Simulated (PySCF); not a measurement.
## Successive ionisation energies of fermium

Calculated with PySCF 2.14, two-component X2C-1e (Gaussian nucleus, no Breit or QED terms), each ion in its own even-tempered basis; GMP2 freezes the deep shells of the larger ions and drops the highest virtual spinors; eV.

```json
{"ion": "Fm⁷⁸⁺", "configuration": "[Ar] 3d4", "GHF (spin-free)": "10507.6", "GHF (screened spin-orbit)": "10672.0", "GMP2 (screened spin-orbit)": "10672.9", "NIST": "10660 ± 120", "kind": "theoretical"}
{"ion": "Fm⁷⁹⁺", "configuration": "[Ar] 3d3", "GHF (spin-free)": "10709.0", "GHF (screened spin-orbit)": "10870.9", "GMP2 (screened spin-orbit)": "10871.8", "NIST": "10860 ± 140", "kind": "theoretical"}
{"ion": "Fm⁸⁰⁺", "configuration": "[Ar] 3d2", "GHF (spin-free)": "10912.0", "GHF (screened spin-orbit)": "11089.4", "GMP2 (screened spin-orbit)": "11089.3", "NIST": "11080 ± 150", "kind": "theoretical"}
{"ion": "Fm⁸¹⁺", "configuration": "[Ar] 3d1", "GHF (spin-free)": "11103.6", "GHF (screened spin-orbit)": "11291.4", "GMP2 (screened spin-orbit)": "11291.2", "NIST": "11280 ± 160", "kind": "theoretical"}
{"ion": "Fm⁸²⁺", "configuration": "[Ar]", "GHF (spin-free)": "12266.3", "GHF (screened spin-orbit)": "11861.2", "GMP2 (screened spin-orbit)": "11862.4", "NIST": "11850 ± 170", "kind": "theoretical"}
{"ion": "Fm⁸³⁺", "configuration": "[Ne] 3s2 3p5", "GHF (spin-free)": "12439.5", "GHF (screened spin-orbit)": "12035.5", "GMP2 (screened spin-orbit)": "12036.9", "NIST": "12020 ± 190", "kind": "theoretical"}
{"ion": "Fm⁸⁴⁺", "configuration": "[Ne] 3s2 3p4", "GHF (spin-free)": "12613.5", "GHF (screened spin-orbit)": "12225.8", "GMP2 (screened spin-orbit)": "12226.7", "NIST": "12220 ± 200", "kind": "theoretical"}
{"ion": "Fm⁸⁵⁺", "configuration": "[Ne] 3s2 3p3", "GHF (spin-free)": "12846.0", "GHF (screened spin-orbit)": "12402.3", "GMP2 (screened spin-orbit)": "12403.2", "NIST": "12390 ± 220", "kind": "theoretical"}
{"ion": "Fm⁸⁶⁺", "configuration": "[Ne] 3s2 3p2", "GHF (spin-free)": "13022.2", "GHF (screened spin-orbit)": "14205.1", "GMP2 (screened spin-orbit)": "14206.9", "NIST": "14180 ± 240", "kind": "theoretical"}
{"ion": "Fm⁸⁷⁺", "configuration": "[Ne] 3s2 3p1", "GHF (spin-free)": "13199.7", "GHF (screened spin-orbit)": "14422.4", "GMP2 (screened spin-orbit)": "14422.1", "NIST": "14400 ± 250", "kind": "theoretical"}
{"ion": "Fm⁸⁸⁺", "configuration": "[Ne] 3s2", "GHF (spin-free)": "14866.1", "GHF (screened spin-orbit)": "14861.4", "GMP2 (screened spin-orbit)": "14865.5", "NIST": "14800 ± 300", "kind": "theoretical"}
{"ion": "Fm⁸⁹⁺", "configuration": "[Ne] 3s1", "GHF (spin-free)": "15068.9", "GHF (screened spin-orbit)": "15064.1", "GMP2 (screened spin-orbit)": "15065.1", "NIST": "15000 ± 300", "kind": "theoretical"}
```
